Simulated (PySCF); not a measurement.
Telling isomers of C$_{5}$H$_{6}$N$_{2}$O$_{2}$ apart by NMR

- structure optimised with GFN2-xTB
- PBE0/pcSseg-1 with gauge-including orbitals
- run in PySCF 2.14.0 with density-fitted response routines
- no solvent, relativity neglected, one averaged value for each set of equivalent atoms, one computed conformer

Chemical shifts δ = σref − σ; TMS for $^{1}$H (31.72 ppm) and $^{13}$C (186.93 ppm), all at this level. Where no couplings were computed, multiplicities follow the n + 1 count of equivalent neighbours, and m marks all less simple cases (inequivalent or close neighbours, rings, F or P nearby). Acid and N–H amide carbonyl carbons lie up to 10 ppm further downfield in solution (hydrogen bonding). Shifts are as computed. Against solution values, carbons near 30 ppm lie about +3 ppm off and those near 130 ppm about +5 ppm. Of 1211 compounds with measured shifts, 218 miss one by over three times the rms of a fit or turn the order of signals round; such compounds aren't used in these exercises. OH and NH positions are gas-phase values without hydrogen bonding to other molecules.

(1) Tabulate the signals of `CC(=O)c1nnc(C)o1`, `Cc1c[nH]c(C(=O)O)n1`, `O=COCn1cccn1`, `Cn1nc(O)ccc1=O` and their relative energies.

(2) What is the quickest way to tell Cc1c[nH]c(C(=O)O)n1 from O=COCn1cccn1?

(3) What is the quickest way to tell O=COCn1cccn1 from Cn1nc(O)ccc1=O?

(4) What is the quickest way to tell Cc1c[nH]c(C(=O)O)n1 from Cn1nc(O)ccc1=O?

Answers

(1) 
```tsv
SMILES	carbon types	δC	δH	E rel. (kcal/mol)
CC(=O)c1nnc(C)o1	3×C 2×CH3	190.4, 172.0, 170.2, 30.8, 13.8	2.86 (s, 3H), 2.78 (s, 3H)	37.1
Cc1c[nH]c(C(=O)O)n1	3×C 1×CH 1×CH3	165.6, 147.4, 140.0, 120.9, 16.5	9.44 (br s, 1H), 6.88 (s, 1H), 6.33 (br s, 1H), 2.44 (s, 3H)	0.0
O=COCn1cccn1	4×CH 1×CH2	167.1, 143.7, 137.0, 113.9, 73.9	8.19 (s, 1H), 8.01 (m, 1H), 7.64 (m, 1H), 6.51 (m, 1H), 6.38 (s, 2H)	32.9
Cn1nc(O)ccc1=O	2×C 2×CH 1×CH3	161.1, 154.6, 139.3, 129.7, 43.8	7.13 (d, 1H), 6.95 (d, 1H), 4.92 (br s, 1H), 3.70 (s, 3H)	29.2
```

Energies are electronic energies at PBE0/pcSseg-1 on these geometries, without zero-point or thermal terms, each for the one conformer computed, which needn't be the lowest.

(2) Both give the same number of carbon signals, but DEPT or the intensities differ. The first has a carboxylic acid carbon (C) at 165.6 ppm, the second an sp3 CH2 bonded to N and O at 73.9 ppm. Their most deshielded carbons lie at 165.6 and 167.1 ppm. In the proton spectra the most deshielded non-exchanging signals are 6.88 (s, 1H) and 8.19 (s, 1H).

(3) Both give the same number of carbon signals, but DEPT or the intensities differ. The first has an sp3 CH2 bonded to N and O at 73.9 ppm, the second a ring carbonyl carbon (C) at 161.1 ppm. Their most deshielded carbons lie at 167.1 and 161.1 ppm. In the proton spectra the most deshielded non-exchanging signals are 8.19 (s, 1H) and 7.13 (d, 1H).

(4) Both give the same number of carbon signals, but DEPT or the intensities differ. The first has a methyl carbon on an aromatic ring (CH3) at 16.5 ppm, the second a methyl carbon bonded to N (CH3) at 43.8 ppm. Their most deshielded carbons lie at 165.6 and 161.1 ppm.

Time and hardware: 4 timed runs behind this (PBE0/pcSseg-1 NMR shielding; inputs of 15 atoms) took 19 to 34 s of wall time each, on one thread of Arm Neoverse V1 (where recorded). Some hosts were shared with other jobs, which can slow a run.
